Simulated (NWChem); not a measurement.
```json
[
 {"": "A", "SMILES": "C=CC=C(F)F", "formula": "C4H4F2", "geometry optimised at": "PBE0/def2-SVP"},
 {"": "B", "SMILES": "C[SiH2]C(F)F", "formula": "C2H6F2Si", "geometry optimised at": "PBE0/def2-SVP"},
 {"": "C", "SMILES": "CC(F)(F)[SiH3]", "formula": "C2H6F2Si", "geometry optimised at": "PBE0/def2-SVP"},
 {"": "D", "SMILES": "F/C=C\\C=C/F", "formula": "C4H4F2", "geometry optimised at": "PBE0/def2-SVP"}
]
```

Rank by dipole moment, lowest first, as NWChem gives it at PBE/def2-SVP. Flexible species stand in one conformer each, which need not be the lowest.

D (0.00 D), A (0.48 D), B (1.22 D), C (1.69 D)
